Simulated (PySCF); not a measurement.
H$_{4}$HfO$_{4}$, triplet, at a GFN2-xTB geometry (such geometries of metal compounds can be far from the true shape) (an excited state: Hf(OH)$_{4}$ holds d$^{0}$ Hf(IV), and its ground state is a closed-shell singlet) (core potentials on Hf).

Here is a job for PySCF.
```python
from pyscf import gto, scf, dft

mol = gto.Mole()
mol.atom = '''
    Hf   -0.00436919    0.00953251    0.00444507
    O     1.76207235    0.66863240   -0.22038935
    H     1.81315123    1.21488920   -1.01269358
    O     0.24472185   -0.53589057    1.81917282
    H     1.19828968   -0.41172282    1.91245785
    O    -0.37330308    0.81642367   -1.68835850
    H    -1.15387611    0.31482316   -1.95764276
    O    -1.60681486   -1.00736662    0.06243549
    H    -1.75639317   -1.33872154    0.95494980
'''
mol.basis = 'def2-svp'
mol.ecp = {'Hf': 'def2-svp'}
mol.spin = 2
mol.verbose = 4
mol.build()

mf = dft.UKS(mol)
mf.xc = 'camb3lyp'
mf = mf.density_fit(auxbasis='def2-universal-jkfit')
mf.kernel()
```

Problem. What does this run give for the number of basis functions, Mulliken (on the basis functions themselves) charges in atom order, total energy?

Solution. 
```json
{
 "number_of_basis_functions": "108",
 "Mulliken (on the basis functions themselves) charges in atom order": "Hf1 0.52, O2 -0.36, H3 0.23, O4 -0.36, H5 0.22, O6 -0.36, H7 0.22, O8 -0.36, H9 0.23",
 "total_energy": "-350.9295 Eh"
}
```

These values belong to the state on which the SCF converged, which isn't shown to be the lowest triplet.

Problem. Roughly what does it cost on one core?

Solution. roughly 22 core-seconds.
